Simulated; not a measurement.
Results of a calculation; reference values are marked as such.
All-electron atom: the germanium ion Ge3+ in [Ar] 3d10 4s0.75 5s0.25 (fractional occupations, a model configuration). Level of theory: non-relativistic Kohn-Sham, XLYP, spin-polarised, spherical densities, point nucleus; open shells are filled with parallel spins first (a radial shooting solver on a logarithmic mesh with Libxc functionals).

Unscreened Slater integrals over Kohn-Sham orbitals (hartree). They are taken over the spin-up orbitals. Empty in this configuration: 4p.

\begin{tabular}{lr}
integral & value \\ \hline
F0(5s,5s) & 0.22115 \\
F0(5s,4s) & 0.27468 \\
G0(5s,4s) & 0.019026 \\
F0(5s,3d) & 0.30295 \\
G2(5s,3d) & 0.012621 \\
F0(5s,3p) & 0.30467 \\
G1(5s,3p) & 0.010103 \\
F0(5s,4p) & 0.26819 \\
G1(5s,4p) & 0.029936 \\
F0(4s,4s) & 0.48426 \\
F0(4s,3d) & 0.61082 \\
G2(4s,3d) & 0.062112 \\
F0(4s,3p) & 0.61773 \\
G1(4s,3p) & 0.042550 \\
F0(4s,4p) & 0.44976 \\
G1(4s,4p) & 0.30358 \\
F0(3d,3d) & 1.2792 \\
F2(3d,3d) & 0.59790 \\
F4(3d,3d) & 0.37315 \\
F0(3d,3p) & 1.3262 \\
F2(3d,3p) & 0.62957 \\
G1(3d,3p) & 0.77058 \\
G3(3d,3p) & 0.47163 \\
F0(3d,4p) & 0.54239 \\
F2(3d,4p) & 0.12133 \\
G1(3d,4p) & 0.046559 \\
G3(3d,4p) & 0.041308 \\
F0(3p,3p) & 1.3878 \\
F2(3p,3p) & 0.69399 \\
F0(3p,4p) & 0.54748 \\
F2(3p,4p) & 0.10905 \\
G0(3p,4p) & 0.028252 \\
G2(3p,4p) & 0.032572 \\
F0(4p,4p) & 0.42267 \\
F2(4p,4p) & 0.22554 \\
\end{tabular}

Run time: the run behind this took 0.25 s (wall time) on one thread (processor not recorded).
